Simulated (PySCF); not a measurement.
## [LrH2]+: one run

[LrH2]+ (singlet). PySCF 2.14.0, RKS PBE0, Lr Stuttgart RSC 1997 with ECP60, H def2-SVP; non-relativistic Hamiltonian with scalar-relativistic core potentials where named; density fitting; no spin-orbit coupling. Purpose: finer grid at the relaxed geometry.

```python
mol = gto.M(atom='''
Lr    -0.00000     0.00000    -0.21030
H      1.43978    -0.00000     0.97498
H     -1.43978     0.00000     0.97498''',
    basis={'Lr': 'Stuttgart RSC 1997', 'H': 'def2-SVP'},
    ecp={'Lr': 'Stuttgart RSC 1997'},
    charge=1, spin=0)
mf = dft.RKS(mol, xc='PBE0')
mf.grids.atom_grid = (75, 302)  # f atoms: unpruned, at least (60, 302)
mf = mf.density_fit()  # fitting sets: Lr AutoAux, H def2-universal-JKFIT
mf.conv_tol = 1e-09; mf.max_cycle = 55
mf.kernel(dm0)  # dm0: converged density of the relaxed state
mf.nuc_grad_method().kernel()
```

Run from Python with OMP_NUM_THREADS=2; the lines above give its settings. Where DIIS fails, smearing, a level shift and second-order steps follow.
It took 6.1 s on 2 threads of Intel(R) Xeon(R) 6975P-C (Granite Rapids) (shared host), with gradient, populations and further properties, from an already converged density.

(1) Where do the frontier levels lie, over both spins?

(2) What does the SCF print?

(3) What are the Mulliken charges and spins?

(4) What forces act on the atoms (eV/Å)?

## Answers

(1) HOMO -13.03 eV, LUMO -8.19 eV. 

(2) 
```
init E= -1009.4527749337
cycle= 1 E= -1009.45277494602  delta_E= -1.23e-08  |g|= 0.000823  |ddm|= 0.0041
cycle= 2 E= -1009.45277475644  delta_E= 1.9e-07  |g|= 0.00252  |ddm|= 0.00115
cycle= 3 E= -1009.4527749667  delta_E= -2.1e-07  |g|= 0.000224  |ddm|= 0.000887
cycle= 4 E= -1009.45277496912  delta_E= -2.41e-09  |g|= 1.93e-05  |ddm|= 0.000101
cycle= 5 E= -1009.45277496914  delta_E= -2e-11  |g|= 1.03e-05  |ddm|= 3.27e-05
Extra cycle  E= -1009.45277496911  delta_E= 2.55e-11  |g|= 3.01e-05  |ddm|= 2.46e-05
converged SCF energy = -1009.45277496911
```

(3) 
| atom | charge (e) | spin (e) |
| --- | --- | --- |
| Lr1 | 1.230 | 0.000 |
| H2 | -0.115 | 0.000 |
| H3 | -0.115 | 0.000 |

(4) 
```
Lr  0.00 0.00 0.00
H   0.00 0.00 0.00
H   0.00 0.00 0.00
```
Forces carry noise of the integration grid, about 0.01 to 0.03 eV/Å.
